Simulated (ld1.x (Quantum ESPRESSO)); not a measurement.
LDA (PZ) TM dataset for radium, scalar-relativistic all-electron reference.

```json
{"Element": "Ra", "Generator": "ld1.x (Quantum ESPRESSO) 7.5", "Type": "norm-conserving Troullier–Martins (Kleinman–Bylander form)", "Functional": "LDA (PZ)", "Relativity": "scalar-relativistic", "Frozen core": "[Xe] 4f14 5d10 6s2", "Valence charge": "8", "Reference configuration": "6p6 6d0 7s2 7p0", "Partial waves": "6p (bound): rc 3.68 bohr; 6d (bound, empty): rc 4.20 bohr; 7s (bound): rc 4.20 bohr", "Local potential": "the s channel", "Core correction": "none"}
```

Poles of the logarithmic derivatives, all-electron (AE) and pseudo (PS). Narrow ghost or core levels that the grid stepped over were put in at their known energies. s: poles at -2.6, 0.4, 3.5 (AE) and 0.4, 2.3, 4.6 (PS) Ry. p: poles at -1.2, 1.2, 4.6 (AE) and -1.2, 1.6 (PS) Ry. d: poles at 0.2, 2.5 (AE) and 0.2, 3.0 (PS) Ry. Test radius 4.56 bohr.

- Cutoffs needed: 8 Ry and 12 Ry (the cutoffs (Ry, on a coarse ladder) from which the occupation-weighted sum of valence levels, in a spherical-Bessel basis at the reference potential, stays within 10 and 1 mRy of its value at 400 Ry)
- Ghost test: no extra level below or beside the all-electron valence levels (p, d, s, f tested) (spherical-Bessel basis up to 400 Ry, 20 bohr box)
- Largest excitation error: -205 meV (all-electron minus pseudo) for 6p6 6d0 7s1 7p1, out of 7 test configurations

Cost: the run behind this took 2.4 s (wall time) on one thread (processor not recorded).
